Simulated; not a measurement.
Values are calculated unless marked as measured or tabulated.
Species: Lr2+. Configuration: [Rn] 5f14 6d1 (not the ground configuration). Code: a radial shooting solver on a logarithmic mesh with Libxc functionals. Model: scalar-relativistic Kohn-Sham, r2SCAN, spin-polarised, spherical densities, finite nucleus; open shells are filled with parallel spins first (spin-orbit coupling, left out, can overturn this in heavy ions); meta-GGA in the generalised Kohn-Sham scheme; Fermi nuclear charge, rms radius 5.95 fm (estimated from 0.836 A^(1/3) + 0.57 fm).

Local quantities along the radius. ELF = 1/(1 + alpha^2) is the electron localisation function; alpha = (tau - tau_W)/tau_unif compares the Pauli kinetic energy density with that of the uniform gas (summed over spins); r v_xc is r times the local exchange-correlation potential of spin up (hartree bohr, multiplicative part alone). tau is taken from the large components.

r (bohr)     ELF    alpha    r v_xc
0.0006636  1.000  0.01520   -0.1731
0.0009139  1.000  0.01818   -0.2027
0.001249   0.999  0.02250   -0.2396
0.001706   0.999  0.02923   -0.2851
0.00233    0.998  0.04041   -0.3392
0.003209   0.996  0.06129   -0.4031
0.004384   0.990   0.1021   -0.4729
0.005989   0.964   0.1926   -0.5508
0.008182   0.856   0.4099   -0.6230
0.01127    0.551   0.9033   -0.5653
0.01539    0.338    1.399   -0.6162
0.02103    0.455    1.095   -0.7480
0.02896    0.708   0.6424   -0.9815
0.03957    0.718   0.6273    -1.080
0.05405    0.431    1.149    -1.020
0.07385    0.415    1.187    -1.149
0.1017     0.692   0.6676    -1.518
0.1389     0.502   0.9961    -1.395
0.1898     0.384    1.267    -1.439
0.2593     0.707   0.6444    -1.882
0.3571     0.457    1.090    -1.502
0.4878     0.396    1.236    -1.484
0.6665     0.639   0.7510    -1.770
0.9105     0.477    1.048    -1.556
1.254      0.500   0.9999    -1.461
1.713      0.480    1.040    -1.245
2.34       0.198    2.014   -0.7920
3.223      0.039    4.955   -0.5448
4.403      0.011    9.645   -0.3635
6.015      0.001    32.24   -0.1865
8.217      0.000    264.0  -0.05157

On this mesh the ELF has minima near r = 0.015, 0.063, 0.16, 0.42, 1.1 bohr, which separate the shells, and maxima near 0.034 (0.75), 0.10 (0.69), 0.26 (0.71), 0.67 (0.64), 1.5 (0.52).

Time and hardware: the calculation behind this took 0.34 s on one thread of Intel Xeon Platinum 8375C. The host was shared with other jobs.
